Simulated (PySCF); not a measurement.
A series of related compounds: `CSc1ccpc(Cl)n1`, C5H5ClNPS; SMILES C1=CC(SC)=NC(OC)=P1, C6H8NOPS; `CC(C)c1ccpcn1`, C7H10NP; `C[Si](C)(C)c1ccpcn1`, C7H12NPSi; SMILES CSc1ccpc(C#N)n1, C6H5N2PS; SMILES CSc1ccpc([SiH3])n1, C5H8NPSSi; SMILES Clc1ccpcn1, C4H3ClNP; `p1ccc(C#N)nc1`, C5H3N2P; SMILES COC(=O)c1ccpcn1, C6H6NO2P; SMILES C#Cc1nc(SC)ccp1, C7H6NPS; SMILES CSc1ccpcn1, C5H6NPS; `C=Cc1nc(SC)ccp1`, C7H8NPS.

[PySCF 2.14: coordinates at the GFN2-xTB level; GIAO PBE0/pcSseg-1 shieldings; no solvent model; averaged over atoms made equivalent by symmetry, fast rotation or ring inversion; non-relativistic; single conformer]

Shifts are taken against calculated references (same method and geometry level): ³¹P (σref 318.38) vs H3PO4.

Question: How does the ³¹P shift change along the series?

Answer: 
| compound | change | δ (ppm) | HOMO–LUMO gap (eV) |
| --- | --- | --- | --- |
| CSc1ccpc(Cl)n1 | H replaced by Cl | 167.8 | 4.54 |
| COc1nc(SC)ccp1 | H replaced by OCH3 | 114.6 | 4.50 |
| CC(C)c1ccpcn1 | SCH3 replaced by iPr | 198.0 | 5.30 |
| C[Si](C)(C)c1ccpcn1 | SCH3 replaced by SiMe3 | 209.3 | 4.87 |
| CSc1ccpc(C#N)n1 | H replaced by CN | 220.5 | 4.23 |
| CSc1ccpc([SiH3])n1 | H replaced by SiH3 | 219.7 | 4.56 |
| Clc1ccpcn1 | SCH3 replaced by Cl | 202.8 | 5.34 |
| N#Cc1ccpcn1 | SCH3 replaced by CN | 241.4 | 4.92 |
| COC(=O)c1ccpcn1 | SCH3 replaced by COOCH3 | 244.7 | 4.71 |
| C#Cc1nc(SC)ccp1 | H replaced by ethynyl | 207.3 | 4.31 |
| CSc1ccpcn1 | base | 172.9 | 4.70 |
| C=Cc1nc(SC)ccp1 | H replaced by vinyl | 181.2 | 4.35 |

Cost: 12 timed runs behind this (PBE0/pcSseg-1 NMR shielding; inputs of 10 to 22 atoms) needed 28 s to 2.2 min of wall time each (median 57 s), on one thread of various Arm Neoverse and Intel Xeon processors (where recorded). Some hosts were shared with other jobs, which can slow a run.
